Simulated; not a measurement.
Reactions of CH6AlFGe (`F[CH2][AlH][GeH3]`).

Calculated with an electronic-structure code (gas phase, PBE0-D4/def2-TZVP geometries, no zero-point term in ΔE). CCSD(T)/CBS is the MP2 limit (def2-TZVPP, def2-QZVPP) plus CCSD(T) − MP2 in def2-TZVPP, frozen cores. This one scheme is used for every species. Triplets are unrestricted, without spin–orbit coupling. def2 core potentials past Kr. For Ge, I, Te outer-core shells are correlated without core-valence functions, which leaves a few kJ/mol of doubt a bond. Scalar relativity is left out up to krypton. One conformer a species, not always the lowest.

Task: Order these by ΔE at CCSD(T)/CBS, lowest first. (Estimate.)
A. `F[CH2][AlH][GeH3]` + HCl → `[Cl][AlH][GeH3]` + `CF`
B. `F[CH2][AlH][GeH3]` + `F[SiH2]F` → `F[SiH](F)[GeH3]` + `F[CH2][AlH2]`
C. `F[CH2][AlH][GeH3]` → `F[CH2][AlH2]` + `[GeH2]`
D. `F[CH2][AlH][GeH3]` + `OC[TeH]` → `OC[Te][GeH3]` + `F[CH2][AlH2]`
E. `F[CH2][AlH][GeH3]` → `[F][AlH][GeH3]` + `[CH2]` (triplet)
F. `F[CH2][AlH][GeH3]` + CH₄ → `[CH3][AlH][GeH3]` + `CF`
G. `F[CH2][AlH][GeH3]` + `[AlH2][CH2]CI` → `F[CH2][AlH][I]` + `[AlH2][CH2][CH2][GeH3]`
H. `F[CH2][AlH][GeH3]` + `CC(F)Cl` → `C[CH](Cl)[GeH3]` + `F[CH2][AlH][F]`

Result: H (-2.16 eV), A (-2.00 eV), G (-1.48 eV), D (-0.33 eV), F (-0.18 eV), B (+0.31 eV), E (+1.73 eV), C (+2.10 eV).

Largest T1 diagnostic: 0.013, for `[F][AlH][GeH3]`.

Wall-clock times of runs on species here (2 to 13 atoms): PBE0-D4/def2-TZVPP single point (20 runs), 0.2 to 4.5 s each; PBE0-D4/def2-TZVP vibrational analysis (15 runs), 1.5 s to 2 min each. They ran on 2 to 4 threads of various AMD EPYC, Arm Neoverse and Intel Xeon processors (where recorded). Some hosts were shared, and the program was a development build.
